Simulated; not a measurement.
Two isomers of CH8FNSi2: A = `FCN[SiH2][SiH3]`, B = `C[SiH2]N[SiH2]F`.

Gas-phase electronic energies from the program, PBE0-D4/def2-TZVP geometries. CCSD(T)/CBS adds triple-zeta CCSD(T) − MP2 to the extrapolated MP2 energy (def2 sets, frozen cores). DFT in def2-TZVPP. Each species was taken in one conformer, which may not be the lowest.

(1) Which isomer does CCSD(T)/CBS put lower? Give the gap. (Estimate.)

(2) Give E(B) − E(A) in kcal/mol with PBE0-D4, HF/def2-TZVPP, MP2/def2-TZVPP, ωB97M-V, r2SCAN-D4, CCSD/def2-TZVPP, B2PLYP. (An estimate is asked.)

Largest T1 diagnostic: 0.012.

Answers

(1) The program gave: B, by 83.6 kcal/mol.

(2) Computed: PBE0-D4 -76.2, HF/def2-TZVPP -84.4, MP2/def2-TZVPP -86.7, ωB97M-V -82.2, r2SCAN-D4 -79.8, CCSD/def2-TZVPP -82.5, B2PLYP -82.3. None reverses the order clearly.

From PBE to PBE0 (25 % exact exchange), in def2-TZVPP and without D4, E(B) − E(A) moves by −3.5 kcal/mol.

Wall times of runs on species here (13 atoms): PBE0-D4/def2-TZVPP single point (2 runs), 3.9 to 4.8 s each; CCSD(T)/def2-TZVPP single point (2 runs), 4.8 to 5.8 min each. They ran on 4 threads of Arm Neoverse V1. The hosts were shared, and the program was a development build.
